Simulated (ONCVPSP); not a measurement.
# PBE ONCV dataset for Cm (Z = 96), scalar-relativistic all-electron reference.

ONCVPSP 4.0.1 input, shortened (lines: element, Z, core and valence counts, functional; n l f; lmax; l rc ep ncon nbas qcut; lloc lpopt rc5 dvloc0; l nproj debl; icmod fcfact rcfact), PBE, scalar-relativistic:

```
  Cm 96.00   16    3        4      upf
    1    0    2.00
    2    0    2.00
    2    1    6.00
    3    0    2.00
    3    1    6.00
    3    2   10.00
    4    0    2.00
    4    1    6.00
    4    2   10.00
    4    3   14.00
    5    0    2.00
    5    1    6.00
    5    2   10.00
    5    3    7.00
    6    0    2.00
    6    1    6.00
    6    2    1.00
    7    0    1.00
    7    1    1.00
    2
    0    3.05    0.00    4    8    2.70
    1    4.00    0.00    4    7    2.40
    2    2.65    0.00    5    9    3.60
    4    4    2.45    0.00
    0    1    3.00
    1    2    0.90
    2    3    0.40
    2    0.15    1.10
```

Task: Does this generation succeed?

Result: No. ONCVPSP 4.0.1 stopped with "ERROR pspot: first pseudo wave function has node, program will stop": the optimised pseudo-wave of the first projector has a node, so the radial equation cannot be inverted for a potential. It happened in the s channel.

The ONCVPSP run behind this lasted 0.5 s of wall time on one thread (processor not recorded).
